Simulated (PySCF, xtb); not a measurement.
C2H3BF2O, SMILES FB(C(=O)C)F.

GFN2-xTB (xtb) at its own geometry gives an orbital gap of 3.23 eV and a dipole moment of 2.80 D.

Geometry optimised at ωB97X-D3(BJ)/def2-SVP. The structure was generated by enumeration, and PubChem lists no compound with its InChIKey, so it may never have been made. Other conformers were not sampled.

Question: What does PBE/def2-TZVP run with PySCF give? (The exact figures need the calculation; the answer reports its results.)

Answer: gap 2.53 eV (levels -5.91 and -3.38 eV), dipole 2.36 D.
